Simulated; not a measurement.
The numbers below are computed, except where a source is named.
The neodymium ion Nd+, 59 electrons, occupied as [Kr] 4d10 4f4 5s1.5 5p6 6s1 6p0.5 (fractional occupations, a model configuration). Level of theory: scalar-relativistic Kohn-Sham, SCAN, spin-polarised, spherical densities, finite nucleus; open shells are filled with parallel spins first (spin-orbit coupling, left out, can overturn this in heavy ions); meta-GGA in the generalised Kohn-Sham scheme; Fermi nuclear charge, rms radius 4.9123 fm (a radial shooting solver on a logarithmic mesh with Libxc functionals).

Unscreened Slater integrals over Kohn-Sham orbitals (eV). They are taken over the spin-up orbitals.

F0(6p,6p): 5.2849
F2(6p,6p): 2.8994
F0(6p,6s): 5.7425
G1(6p,6s): 3.6233
F0(6p,4f): 6.9206
F2(6p,4f): 1.0093
G2(6p,4f): 0.28527
G4(6p,4f): 0.25575
F0(6p,5p): 6.6627
F2(6p,5p): 1.6031
G0(6p,5p): 0.32290
G2(6p,5p): 0.43041
F0(6s,6s): 6.4197
F0(6s,4f): 8.2904
G3(6s,4f): 0.39643
F0(6s,5p): 7.9241
G1(6s,5p): 0.65915
F0(4f,4f): 24.381
F2(4f,4f): 11.209
F4(4f,4f): 6.9593
F6(4f,4f): 4.9860
F0(4f,5p): 16.903
F2(4f,5p): 6.3107
G2(4f,5p): 3.7564
G4(4f,5p): 2.8129
F0(5p,5p): 14.459
F2(5p,5p): 7.7727

Derived for the open shells (J is the average intra-shell exchange parameter used in DFT+U). 4f: F4/F2 = 0.621, F6/F2 = 0.445, J = (286 F2 + 195 F4 + 250 F6)/6435 = 0.9028 eV. 6p: J = F2/5 = 0.5799 eV.

Cost: the run behind this took 1.4 s of wall time on one thread (processor not recorded).
